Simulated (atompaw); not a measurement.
Pseudopotential generation for Te (Z = 52): PAW (atompaw), LDA (PW92), scalar-relativistic.

```
Element                 : tellurium (Te)
Generator               : atompaw 4.2.0.5
Type                    : PAW
Functional              : LDA (PW92)
Relativity              : scalar-relativistic
Frozen core             : [Kr] 4d10
Valence charge          : 6
Reference configuration : 5s2 5p4
Partial waves           : 5s (bound): rc 2.45 bohr; 5s channel at 2.25 Ry: rc 2.45 bohr; 5p (bound): rc 2.45 bohr; 5p channel at 0.05 Ry: rc 2.45 bohr; 5d channel at 0.05 Ry: rc 2.45 bohr
Local potential         : troulliermartins scheme with l = 3 at 0 Ry, radius 1.70 bohr
Core correction         : smooth core density matched at 1.36 bohr
Augmentation charge     : sinc compensation charge, radius 1.85 bohr; PAW radius 2.45 bohr; waves and projectors: custom polynom2 7 10 vanderbiltortho
```

All-electron outer shells of the reference configuration (LDA (PW92), scalar-relativistic, ld1.x):

```json
{"shell": "4p", "level (eV)": "-114.20", "outermost node (bohr)": "0.38", "outermost maximum (bohr)": "0.74"}
{"shell": "4d", "level (eV)": "-41.70", "outermost node (bohr)": "0.36", "outermost maximum (bohr)": "0.81"}
{"shell": "5s", "level (eV)": "-15.36", "outermost node (bohr)": "0.91", "outermost maximum (bohr)": "1.77"}
{"shell": "5p", "level (eV)": "-6.11", "outermost node (bohr)": "1.00", "outermost maximum (bohr)": "2.17"}
```

Results:

```
Cutoffs needed                                           : 12 Ry and 40 Ry (the cutoffs (Ry, on a coarse ladder) from which the occupation-weighted sum of valence levels, in a spherical-Bessel basis at the reference potential, stays within 10 and 1 mRy of its value at 400 Ry)
Ghost test                                               : ghost states, extra bound levels that the all-electron valence spectrum of the same l lacks: s at -113.9 eV, p at -33.0 eV, d at -12.5 eV; a true bound ghost makes a file unfit for plane-wave use (spherical-Bessel basis up to 400 Ry, 20 bohr box)
Lowest eigenvalue of the overlap operator                : 0.81 (s channel)
Overlap eigenvalues printed by atompaw (projector basis) : 0.601, 0.915, 11.4, 24.8, 4.42e+03
Share of each valence orbital outside the PAW sphere     : 5s 26 %, 5p 52 %
```

Generation and tests took about 5 s on one core of a shared server CPU.
